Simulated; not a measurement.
Ideal-gas functions of C$_{2}$H$_{5}$NSe, SMILES `CC(N)=[Se]` at 298.15 K and 1 bar, from a frequency run at PBE0-D4/def2-TZVP.

Molar mass 122.03 g/mol, point group C1 (symmetry number 1), electronic degeneracy 1, moments of inertia 51.465, 166.446, 214.761 u Å². Harmonic wavenumbers (cm⁻¹, unscaled): 34, 326, 377, 383, 498, 626, 638, 983, 1018, 1025, 1315, 1381, 1423, 1470, 1476, 1641, 3038, 3099, 3192, 3582, 3715.

Use S(trans) = R[1.5 ln M + 2.5 ln T − 1.1517]; rotational temperatures θ = 24.2544 K / I; S(rot) = R[ln(√π/σ · √(T³/θAθBθC)) + 1.5]; for each mode x = 1.438777 ν̃/T, S = R[x/(eˣ − 1) − ln(1 − e⁻ˣ)] and H = RT x/(eˣ − 1); 1 cm⁻¹ = 0.0119627 kJ/mol; R = 8.31446 J/(mol·K).

By hand: the entropy, in J/(mol·K).

Translation 168.8. Rotation: θ = 0.4713, 0.1457, 0.1129 K, giving 108.5. Vibration, mode by mode: 23.35, 5.35, 4.40, 4.30, 2.77, 1.70, 1.63, 0.42, 0.36, 0.35, 0.11, 0.08, 0.07, 0.06, 0.05, 0.03, 0.00, 0.00, 0.00, 0.00, 0.00, in all 45.0. Electronic 0.0. Sum 322.3 J/(mol·K).

By hand: H − E and G − E in kJ/mol, counted from the electronic energy.

Zero-point energy ½ × 31240 × 0.0119627 = 186.9; thermal vibration 6.8; translation, rotation and pV give 4 RT = 9.9. H − E = 203.6 kJ/mol, and G − E = 203.6 − 298.15 × 322.3/1000 = 107.5 kJ/mol.

Vibration gives 14 % of the entropy, 23.4 J/(mol·K) of it from the mode under 150 cm⁻¹: soft modes count most, and the harmonic formula is weakest for them. The sum counts one conformer and one mirror image; others add a mixing term.

Wall times of runs on this molecule (9 atoms): PBE0-D4/def2-TZVP relaxation, 63 s; PBE0-D4/def2-TZVP vibrational analysis, 1.8 min. They ran on 4 threads of Arm Neoverse V1. The hosts were shared with other jobs. The program was a development build.
